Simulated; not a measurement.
Which method gave which barrier?

Saddle point of C$_{2}$H$_{7}$BO, closed shell (C₂H₇BO ([CH3][CH2][BH][OH]) → BHO ([BH][O]) + C₂H₆ (CC); bonds formed: C2–H5; bonds broken: B1–C2, O4–H5), PBE0-D4/def2-TZVP structure:

B1  (-0.566, 1.225, 0.633)
C2  (0.588, 0.124, -0.212)
C3  (-0.040, -1.260, -0.181)
O4  (-0.981, 2.149, -0.158)
H5  (-0.109, 1.197, -0.617)
H6  (-0.730, 0.855, 1.763)
H7  (1.038, 0.316, -1.201)
H8  (1.416, 0.249, 0.492)
H9  (-0.456, -1.483, 0.804)
H10  (0.692, -2.035, -0.415)
H11  (-0.852, -1.336, -0.907)
(Å)

Basis: def2-TZVPP, with def2-QZVPP for the basis limit; cores frozen in the correlated methods. Extrapolation: Hartree–Fock as exp(−7.88 √X), correlation as X^−2.97. Four methods, as single points on the PBE0-D4 structures, gave these electronic barriers from the start structure: 213.9, 240.2, 261.2, 330.3 kJ/mol.

Problem. The methods were, in alphabetical order, CCSD(T), HF, r2SCAN-D4, SPW92. Which gave which? (A judgement: the text doesn't fix the answer.)

Solution. The calculation gives: SPW92 213.9; r2SCAN-D4 240.2; CCSD(T) 261.2; HF 330.3 kJ/mol. For comparison, CCSD(T) at an estimated basis limit (MP2 extrapolated from triple and quadruple zeta, plus CCSD(T) − MP2 in triple zeta) gives 260.4 kJ/mol.

T1 diagnostic: at most 0.016.

Labels in which every atom is bracketed show which atoms are joined, not bond orders.

For scale, one of the runs: CCSD(T)/def2-TZVPP, 222 basis functions, launched by `dft run in.yaml --threads 4 --pin off --events-out ev --progress --plain --max-ram 9574MiB`. Hardware: 4 CPU threads of an Arm Neoverse V2, shared host. Wall time 44 s; peak host memory 3.7 GiB.
